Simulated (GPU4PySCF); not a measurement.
W(Cp)2(H)2 (C10H12W), SMILES [WH2+2].c1cc[cH-]c1.c1cc[cH-]c1 (of its parts, which are bonded in the computed structure), neutral, multiplicity 1.

Geometry optimised at B3LYP-D3(BJ)/def2-TZVP. The multiplicity is an assumed one; no other spin state was optimised. The isomer is the one that the SMILES or the coordinates give; other isomers of the formula were not compared. The def2 effective core potentials stand for the cores of W; spin–orbit coupling is left out.

Two levels are set side by side: PBE/def2-TZVPD (GPU4PySCF) and ωB97M-V/def2-TZVPD (GPU4PySCF). Same geometry, gas phase. Differences are taken from unrounded values.

| quantity | ωB97M-V | PBE | PBE minus ωB97M-V |
|---|---|---|---|
| orbital gap (eV) | 7.82 | 3.03 | -4.79 |
| highest occupied level (eV) | -6.87 | -3.79 | 3.08 |
| lowest empty level (eV) | 0.95 | -0.76 | -1.71 |
| dipole moment (D) | 1.63 | 1.41 | -0.22 |
| mean polarisability (bohr³) | 140.6 | 145.1 | 4.6 |

Without exact exchange PBE keeps part of each electron's self-repulsion, which lifts occupied levels and narrows the gap. PBE's more diffuse valence density responds more strongly to a field. Differences between two approximate levels are no errors against the true value.
